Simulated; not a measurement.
Program: an electronic-structure code.

input.yaml

```yaml
accuracy: low
crystal:
  lattice:
    - [9.44287, 0.0, 0.0]
    - [0.0, 9.44287, 0.0]
    - [0.0, 0.0, 9.44287]
  atoms:
    - { symbol: O, position: [0.53375467, 0.60877437, 0.02472546] }
    - { symbol: C, position: [0.55709417, 0.6656395, 0.12802518] }
    - { symbol: O, position: [0.02616601, 0.35163501, 0.01902531] }
    - { symbol: C, position: [0.06228852, 0.39625748, 0.12585007] }
    - { symbol: O, position: [0.89114083, 0.12273785, 0.411192] }
    - { symbol: C, position: [0.91187313, 0.08751655, 0.5248776] }
    - { symbol: O, position: [0.54986543, -0.03127385, 0.55057214] }
    - { symbol: C, position: [0.48234613, 0.06202271, 0.51344094] }
    - { symbol: O, position: [0.78567968, 0.29542532, 0.73049686] }
    - { symbol: C, position: [0.72456737, 0.19929338, 0.77264461] }
    - { symbol: Si, position: [0.57663149, 0.1940866, 0.1545186] }
    - { symbol: H, position: [0.53784453, 0.16556327, 0.30806899] }
    - { symbol: H, position: [0.72801252, 0.23424194, 0.129245] }
    - { symbol: H, position: [0.53656162, 0.06070582, 0.09905817] }
    - { symbol: H, position: [0.46334714, 0.29339093, 0.1039886] }
    - { symbol: Si, position: [0.96209281, 0.77498341, 0.94233025] }
    - { symbol: H, position: [0.98775244, 0.87492709, 1.06027509] }
    - { symbol: H, position: [0.91729324, 0.63061516, 0.98991172] }
    - { symbol: H, position: [0.8479183, 0.82526036, 0.84036428] }
    - { symbol: H, position: [1.11103724, 0.78408343, 0.86598716] }
    - { symbol: Si, position: [0.76234461, 0.57720666, 0.45551291] }
    - { symbol: H, position: [0.84819533, 0.52080423, 0.58580813] }
    - { symbol: H, position: [0.63212365, 0.48528671, 0.48135849] }
    - { symbol: H, position: [0.73559285, 0.73024101, 0.46302853] }
    - { symbol: H, position: [0.8418428, 0.54630641, 0.32672085] }
    - { symbol: Si, position: [0.1859226, 0.76963105, 0.34644702] }
    - { symbol: H, position: [0.15946673, 0.66738993, 0.22696193] }
    - { symbol: H, position: [0.31555302, 0.73068748, 0.43313433] }
    - { symbol: H, position: [0.22151035, 0.90694803, 0.28266024] }
    - { symbol: H, position: [0.06774382, 0.78238138, 0.44469522] }
    - { symbol: Si, position: [0.26751602, 0.39404455, 0.61018096] }
    - { symbol: H, position: [0.23598329, 0.41992895, 0.45767488] }
    - { symbol: H, position: [0.30353211, 0.5163156, 0.70768689] }
    - { symbol: H, position: [0.14263026, 0.32761997, 0.66996176] }
    - { symbol: H, position: [0.38000695, 0.29775767, 0.63016653] }
    - { symbol: Si, position: [0.30133141, 0.99847379, 0.85808605] }
    - { symbol: H, position: [0.29946078, 0.97953238, 1.01584522] }
    - { symbol: H, position: [0.33596183, 0.85804943, 0.77980286] }
    - { symbol: H, position: [0.15488498, 1.04694456, 0.81580476] }
    - { symbol: H, position: [0.41858294, 1.10466671, 0.82087565] }
basis:
  ecutwfc: 420.0
kpoints:
  mp_grid: { grid: [1, 1, 1] }
hamiltonian:
  xc: pbe
  dispersion: d3bj
scf:
  occupations: { method: fermi_dirac, width: 0.02 }
  lower_state_search: "off"
  max_iter: 81
md:
  timestep: 0.75
  n_steps: 25
  ensemble: nvt_langevin
  temperature: 400.0
  initial_velocities: maxwell_boltzmann
  seed: 192706
  friction: 0.01
  masses: [{ species: O, mass: 0.0 }]
```

Launched with:

```bash
$ dft run input.yaml --threads 1 --pin off --max-ram 3072MiB --backend cpu --events-out ev --progress --plain --runs-dir out
```

Question: What does the program answer?

Answer: The input was rejected before any iteration.

```
Error: invalid value for `md.masses[].mass`: must be finite and > 0; got 0 u
```

Timing: the PBE-D3(BJ) dynamics run behind this (40 atoms in its input) lasted 0.02 s of wall time on one thread of Arm Neoverse V1. The host was shared, so the time is rough. The program was a development build.
